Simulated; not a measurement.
Input:

Input:
```yaml
crystal:
  periodic: [false, false, false]
  atoms:
    - {symbol: Al, position_ang: [-0.00000000, -0.00000000, -1.15422869]}
    - {symbol: Cl, position_ang: [0.00000000, 0.00000000, 0.88264547]}
basis:
  gaussian:
    orbitals: def2-TZVPD
hamiltonian:
  xc: {name: B3LYP}
total_charge: 1
magnetization: {spin_polarized: true, initial_magnetization: 1}
output: {forces: true}
```

Q: What final total energy does it print?

A: -702.40226 Eh (B3LYP/def2-TZVPD). The basis has 89 functions.
